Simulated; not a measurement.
All-electron atom: U2+ in [Hg] 5f4 6p5.75 7s0.25 (fractional occupations, a model configuration).

Method: Dirac Kohn-Sham, PBE, spin-unpolarised, spherical densities, finite nucleus; open shells fill j = l - 1/2 first; Fermi nuclear charge, rms radius 5.8571 fm; computed with a radial shooting solver on a logarithmic mesh with Libxc functionals.

Energy parts (hartree):
part                       energy
total                 -28064.1088
kinetic                34314.7218
electron-nucleus      -72341.1424
Hartree                10440.5887
exchange-correlation    -478.2768

Orbitals (lengths in bohr, moments of r in powers of bohr; r(max) is where P^2 peaks):
| orbital | occ. | eigenvalue (hartree) | r(max) | small-component weight |
|---|---|---|---|---|
| 1s1/2 | 2 | -4250.248 | 0.008131 | 1.27e-01 |
| 2s1/2 | 2 | -794.1281 | 0.04858 | 3.00e-02 |
| 2p1/2 | 2 | -766.5999 | 0.03464 | 3.02e-02 |
| 2p3/2 | 4 | -625.9695 | 0.04357 | 2.55e-02 |
| 3s1/2 | 2 | -200.7058 | 0.1371 | 1.03e-02 |
| 3p1/2 | 2 | -188.0003 | 0.1268 | 1.03e-02 |
| 3p3/2 | 4 | -155.6006 | 0.1446 | 8.89e-03 |
| 3d3/2 | 4 | -135.1675 | 0.1112 | 8.79e-03 |
| 3d5/2 | 6 | -128.5911 | 0.1159 | 8.44e-03 |
| 4s1/2 | 2 | -51.37839 | 0.3051 | 3.73e-03 |
| 4p1/2 | 2 | -45.61682 | 0.3009 | 3.64e-03 |
| 4p3/2 | 4 | -37.17158 | 0.3354 | 3.11e-03 |
| 4d3/2 | 4 | -27.91179 | 0.3232 | 2.90e-03 |
| 4d5/2 | 6 | -26.35786 | 0.3331 | 2.77e-03 |
| 4f5/2 | 6 | -14.19094 | 0.2835 | 2.43e-03 |
| 4f7/2 | 8 | -13.78623 | 0.2878 | 2.38e-03 |
| 5s1/2 | 2 | -11.66276 | 0.6347 | 1.20e-03 |
| 5p1/2 | 2 | -9.42338 | 0.6530 | 1.10e-03 |
| 5p3/2 | 4 | -7.43214 | 0.7250 | 9.21e-04 |
| 5d3/2 | 4 | -4.14253 | 0.7848 | 7.27e-04 |
| 5d5/2 | 6 | -3.84868 | 0.8086 | 6.87e-04 |
| 6s1/2 | 2 | -2.14605 | 1.361 | 2.83e-04 |
| 6p1/2 | 2 | -1.51016 | 1.489 | 2.24e-04 |
| 6p3/2 | 3.75 | -1.19537 | 1.688 | 1.72e-04 |
| 7s1/2 | 0.25 | -0.53214 | 3.271 | 5.07e-05 |
| 5f5/2 | 4 | -0.52490 | 1.069 | 2.78e-04 |
| 5f7/2 | 0 | -0.49645 | 1.092 | 2.63e-04 |

The highest occupied level is 5f5/2 at -14.283 eV. The density falls to 0.001 e/bohr^3 at r = 4.01 bohr. The electron density at the nucleus is 6.135e+06 e/bohr^3.

Timing: the calculation behind this took 0.27 s (wall time) on one thread (processor not recorded).
